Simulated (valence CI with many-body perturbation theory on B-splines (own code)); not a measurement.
## Forbidden lines of At⁴⁴⁺

Level of theory: relativistic CI+MBPT: five valence electrons over a frozen Dirac-Fock core [Kr], radial functions for each j: 7 s, 7 p, 8 d, 6 f, 4 g, 1 h, with the one-electron correlation potential Σ1, the two-electron term Σ2, the three-electron term Σ3, Breit, model QED; selected CI, second order for the rest (own B-spline code, finite nucleus).

No measured spectrum was set against this ion. As an estimate, large intervals hold to a few tenths of a per cent, small ones and those within an open d or f shell to about a per cent. Only levels of the ground parity were solved; by the run's estimate the other parity begins above the list, which can be wrong where configurations are misplaced.

Lines 1 to 50 of 120 in falling wavelength, among levels below 1292800 cm⁻¹, chosen from the decays that carry over 1 % of a level's rate. Wavelengths and rates use the calculated energies. Electric multipoles are in the length gauge, E1 and E2 with the static RPA response of the core. S is in atomic units (e²a₀⁴ for E2 and M2, e²a₀⁶ for E3), for M1 in squared Bohr magnetons. Weak lines are less certain than strong ones. Lines between different terms over intervals too small for the method are left out, as are lines whose strength nearly cancels. The highest levels of a list are the least certain.

Levels are named by their leading jj configuration (3d3/2^4 stands for four electrons in 3d with j = 3/2), which in mixed levels can hold well under half, so a name can repeat and another be missing. Letters in brackets count levels of one name in rising energy.

```csv
λ vac (Å),Upper,Lower,Type,A (s⁻¹),S (a.u.)
10550,(4d3/2^3 4d5/2^2) J=11/2,(4d3/2^3 4d5/2^2) J=7/2 [a],E2,3.03e-07,4.24e-04
5719,(4d3/2^3 4d5/2^2) J=9/2,(4d3/2^3 4d5/2^2) J=11/2,M1,4.11e+01,2.85e+00
3708,(4d3/2^3 4d5/2^2) J=9/2,(4d3/2^3 4d5/2^2) J=7/2 [a],M1,1.76e+02,3.32e+00
2935,(4d3/2^3 4d5/2^2) J=5/2 [b],(4d3/2^3 4d5/2^2) J=3/2 [a],M1,2.72e+02,1.53e+00
2115,(4d3/2^3 4d5/2^2) J=1/2,(4d3/2^3 4d5/2^2) J=3/2 [a],M1,2.14e+03,1.50e+00
1785,(4d3/2^3 4d5/2^2) J=7/2 [b],(4d3/2^3 4d5/2^2) J=7/2 [a],M1,3.26e+02,5.50e-01
1396,(4d3/2^2 4d5/2^3) J=9/2 [c],(4d3/2^2 4d5/2^3) J=9/2 [b],M1,2.17e+03,2.19e+00
1233,(4d3/2^3 4d5/2^2) J=3/2 [b],(4d3/2^3 4d5/2^2) J=5/2 [b],M1,9.32e+02,2.59e-01
1183,(4d3/2^3 4d5/2^2) J=5/2 [b],(4d3/2^3 4d5/2^2) J=5/2 [a],M1,4.14e+03,1.52e+00
904.3,(4d3/2^2 4d5/2^3) J=3/2 [c],(4d3/2^2 4d5/2^3) J=5/2 [c],M1,4.89e+03,5.36e-01
868.3,(4d3/2^3 4d5/2^2) J=3/2 [b],(4d3/2^3 4d5/2^2) J=3/2 [a],M1,2.75e+03,2.67e-01
612.4,(4d3/2^2 4d5/2^3) J=5/2 [d],(4d3/2^2 4d5/2^3) J=5/2 [b],M1,8.86e+03,4.53e-01
603.8,(4d3/2^3 4d5/2^2) J=3/2 [b],(4d3/2^3 4d5/2^2) J=5/2 [a],M1,2.12e+03,6.94e-02
538.1,(4d3/2^2 4d5/2^3) J=1/2 [a],(4d3/2^3 4d5/2^2) J=3/2 [b],M1,4.34e+04,5.02e-01
515.3,(4d3/2^2 4d5/2^3) J=3/2 [a],(4d3/2^3 4d5/2^2) J=3/2 [b],M1,1.96e+04,3.98e-01
506.8,(4d3/2^2 4d5/2^3) J=5/2 [b],(4d3/2^3 4d5/2^2) J=3/2 [b],M1,2.51e+04,7.26e-01
500.4,(4d3/2^2 4d5/2^3) J=5/2 [d],(4d3/2^2 4d5/2^3) J=7/2 [a],M1,9.90e+03,2.76e-01
428.4,(4d3/2^2 4d5/2^3) J=5/2 [c],(4d3/2^3 4d5/2^2) J=3/2 [b],M1,1.33e+05,2.32e+00
425.8,(4d3/2^2 4d5/2^3) J=3/2 [b],(4d3/2^3 4d5/2^2) J=3/2 [b],M1,2.84e+03,3.25e-02
421.5,(4d3/2^2 4d5/2^3) J=9/2 [a],(4d3/2^3 4d5/2^2) J=7/2 [b],M1,5.12e+04,1.42e+00
413.5,(4d3/2^2 4d5/2^3) J=7/2 [a],(4d3/2^3 4d5/2^2) J=5/2 [b],M1,9.36e+04,1.96e+00
412.7,(4d3/2^2 4d5/2^3) J=5/2 [a],(4d3/2^3 4d5/2^2) J=3/2 [a],M1,2.27e+04,3.56e-01
403.4,(4d3/2 4d5/2^4) J=3/2 [a],(4d3/2^2 4d5/2^3) J=1/2 [b],M1,2.06e+04,2.01e-01
402.9,(4d3/2^2 4d5/2^3) J=5/2 [a],(4d3/2^3 4d5/2^2) J=7/2 [a],M1,6.99e+04,1.02e+00
396.4,(4d3/2^3 4d5/2^2) J=5/2 [a],(4d3/2^4 4d5/2) J=5/2,M1,5.19e+05,7.20e+00
394.1,(4d3/2^2 4d5/2^3) J=1/2 [a],(4d3/2^3 4d5/2^2) J=1/2,M1,2.10e+05,9.51e-01
392.3,(4d3/2^2 4d5/2^3) J=7/2 [a],(4d3/2^3 4d5/2^2) J=9/2,M1,1.36e+05,2.43e+00
388.4,(4d3/2^2 4d5/2^3) J=1/2 [b],(4d3/2^3 4d5/2^2) J=3/2 [b],M1,1.47e+04,6.40e-02
383.5,(4d3/2^2 4d5/2^3) J=11/2,(4d3/2^3 4d5/2^2) J=9/2,M1,5.88e+04,1.48e+00
381.8,(4d3/2^2 4d5/2^3) J=3/2 [a],(4d3/2^3 4d5/2^2) J=1/2,M1,4.97e+04,4.10e-01
381.3,(4d3/2 4d5/2^4) J=7/2 [a],(4d3/2^2 4d5/2^3) J=5/2 [c],M1,9.65e+04,1.59e+00
381.1,(4d3/2^2 4d5/2^3) J=5/2 [b],(4d3/2^3 4d5/2^2) J=7/2 [b],M1,6.06e+04,7.46e-01
375.5,(4d3/2^2 4d5/2^3) J=9/2 [a],(4d3/2^3 4d5/2^2) J=9/2,M1,4.90e+03,9.62e-02
375.4,(4d3/2 4d5/2^4) J=5/2 [a],(4d3/2^2 4d5/2^3) J=3/2 [a],M1,1.17e+05,1.37e+00
373.6,(4d3/2 4d5/2^4) J=9/2,(4d3/2^2 4d5/2^3) J=7/2 [c],M1,7.83e+04,1.51e+00
367.7,(4d3/2 4d5/2^4) J=3/2 [a],(4d3/2^2 4d5/2^3) J=5/2 [c],M1,1.08e+05,7.99e-01
363.8,(4d3/2 4d5/2^4) J=7/2 [a],(4d3/2^2 4d5/2^3) J=9/2 [b],M1,8.92e+04,1.27e+00
363.4,(4d3/2^2 4d5/2^3) J=3/2 [a],(4d3/2^3 4d5/2^2) J=5/2 [b],M1,1.79e+05,1.27e+00
359.4,(4d3/2^2 4d5/2^3) J=11/2,(4d3/2^3 4d5/2^2) J=11/2,M1,3.47e+05,7.17e+00
359.2,(4d3/2^2 4d5/2^3) J=5/2 [b],(4d3/2^3 4d5/2^2) J=5/2 [b],M1,2.08e+05,2.15e+00
354.8,(4d3/2^2 4d5/2^3) J=7/2 [a],(4d3/2^3 4d5/2^2) J=7/2 [a],M1,2.18e+05,2.89e+00
352.4,(4d3/2^2 4d5/2^3) J=9/2 [a],(4d3/2^3 4d5/2^2) J=11/2,M1,1.35e+05,2.20e+00
352.3,(4d3/2 4d5/2^4) J=5/2 [b],(4d3/2^2 4d5/2^3) J=7/2 [c],M1,5.51e+04,5.36e-01
350.8,(4d3/2 4d5/2^4) J=11/2,(4d3/2^2 4d5/2^3) J=9/2 [b],M1,8.03e+04,1.54e+00
349.8,(4d3/2^2 4d5/2^3) J=9/2 [b],(4d3/2^3 4d5/2^2) J=7/2 [b],M1,6.16e+04,9.78e-01
341.6,(4d3/2^2 4d5/2^3) J=5/2 [a],(4d3/2^3 4d5/2^2) J=5/2 [a],M1,9.74e+05,8.64e+00
341.0,(4d3/2^2 4d5/2^3) J=7/2 [b],(4d3/2^3 4d5/2^2) J=7/2 [b],M1,7.02e+04,8.25e-01
341.0,(4d3/2^2 4d5/2^3) J=9/2 [a],(4d3/2^3 4d5/2^2) J=7/2 [a],M1,2.13e+05,3.12e+00
336.9,(4d3/2^3 4d5/2^2) J=7/2 [a],(4d3/2^4 4d5/2) J=5/2,M1,2.48e+05,2.81e+00
335.2,(4d3/2 4d5/2^4) J=7/2 [a],(4d3/2^2 4d5/2^3) J=5/2 [b],M1,1.80e+05,2.02e+00
```

Time and hardware: the run behind this took 6.8 min on one thread of Intel Xeon Platinum 8259CL (Skylake/Cascade Lake). The host was shared, so the time is rough.
